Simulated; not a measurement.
# Ligand exchange: GeH(CH3)2Cl + SnH2(CH3)(SiH3) → GeH(CH3)2(SiH3) + SnH2(CH3)Cl

Species: GeH(CH3)2Cl, singlet; SnH2(CH3)(SiH3), singlet; GeH(CH3)2(SiH3), singlet; SnH2(CH3)Cl, singlet. The partners trade Cl for SiH3: Ge–Cl and Sn–SiH3 bonds give way to Ge–SiH3 and Sn–Cl.

Shapes, held fixed at every level: PBE0-D4/def2-TZVP. Programs: an electronic-structure code. Electronic energies: no zero-point or thermal term.

Task: Estimate ΔE of this reaction.

Result: The highest level, CCSD(T)/def2-TZVPP, gives ΔE = +5.1 kJ/mol; the levels span +2.3 to +5.1. The column of differences is taken from that level and isn't an error. No measured value is set beside it here. For atoms past krypton def2 sets carry core potentials with scalar relativity. Relativity is left out for Ge unless named. Correlated rows may include outer-core shells of Ge, Sn, which these sets cover unevenly.

```csv
level,kind,ΔE (kJ/mol),less CCSD(T)/def2-TZVPP
HF/def2-TZVPP,Hartree–Fock,+3.6,-1.5
r2SCAN-D4/def2-TZVPP,meta-GGA,+2.3,-2.8
PBE0-D4/def2-TZVPP,global hybrid,+3.8,-1.3
wB97M-V/def2-TZVPP,range-separated hybrid,+4.3,-0.8
wB97X-V/def2-TZVPP,range-separated hybrid,+2.9,-2.2
CCSD/def2-TZVPP,coupled cluster or CI,+5.1,0.0
CCSD(T)/def2-TZVPP,coupled cluster or CI,+5.1,0.0
```

Timing: 23 timed runs behind this (inputs of 8 to 14 atoms) took 2.1 s to 2.7 min of wall time each (median 6.5 s), on 2 to 4 threads of AMD EPYC 7R13 or Arm Neoverse V2 (where recorded), plus one NVIDIA H100 GPU for 5 of the runs. Some hosts and some GPUs were shared, so the times are rough. The program was a development build.
